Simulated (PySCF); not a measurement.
The aim was a calculation of CH$_{7}$BO$_{2}$Si (SMILES OB(O)C[SiH3]), singlet, at a GFN2-xTB geometry with PySCF with CASSCF(8,7)/STO-3G.

Here is a job for PySCF.
```python
from pyscf import gto, scf, mcscf
import numpy

mol = gto.Mole()
mol.atom = '''
    Si    1.63814436    0.79192738    0.10534866
    C     0.00173117    0.53098151   -0.82930121
    B    -0.95554089   -0.47346181   -0.04296737
    O    -0.89302624   -1.81608902   -0.21239143
    O    -1.85281255   -0.05020121    0.87938840
    H     2.47594363    1.71773969   -0.66450303
    H     1.37667622    1.36602445    1.42851024
    H     2.34281257   -0.48539901    0.25117412
    H     0.23339421    0.15538768   -1.82708742
    H    -0.47301703    1.50324838   -0.96922015
    H    -0.25610341   -2.12647218   -0.85287114
    H    -1.89969942    0.89422930    1.01378428
'''
mol.basis = 'sto-3g'
mol.verbose = 3
mol.build()

mf = scf.RHF(mol)
mf.kernel()
mc = mcscf.CASSCF(mf, 7, 9)
mc.fix_spin_(ss=0.0)
mc.kernel()
occ = numpy.linalg.eigvalsh(mc.fcisolver.make_rdm1(mc.ci, mc.ncas, mc.nelecas))[::-1]
ss = mc.fcisolver.spin_square(mc.ci, mc.ncas, mc.nelecas)[0]
print('natural occupations', occ.round(4), ' <S^2>', round(ss, 4))
```

The log (banner, timings and long lists left out):

```
converged SCF energy = -499.260638666304
Traceback (most recent call last):
  File "input.py", line 27, in <module>
  File "site-packages/pyscf/mcscf/mc1step.py", line 870, in kernel
  File "site-packages/pyscf/mcscf/casci.py", line 875, in check_sanity
  File "site-packages/pyscf/mcscf/casci.py", line 825, in ncore
AssertionError
```

Task: Diagnose this run.

Result: The active electrons leave an odd number for the core. The run stops with an error: `AssertionError`. Mend: 8 active electrons.
```diff
 mf.kernel()
-mc = mcscf.CASSCF(mf, 7, 9)
+mc = mcscf.CASSCF(mf, 7, 8)
 mc.fix_spin_(ss=0.0)
```
The mended run converges to -499.30133 Eh.
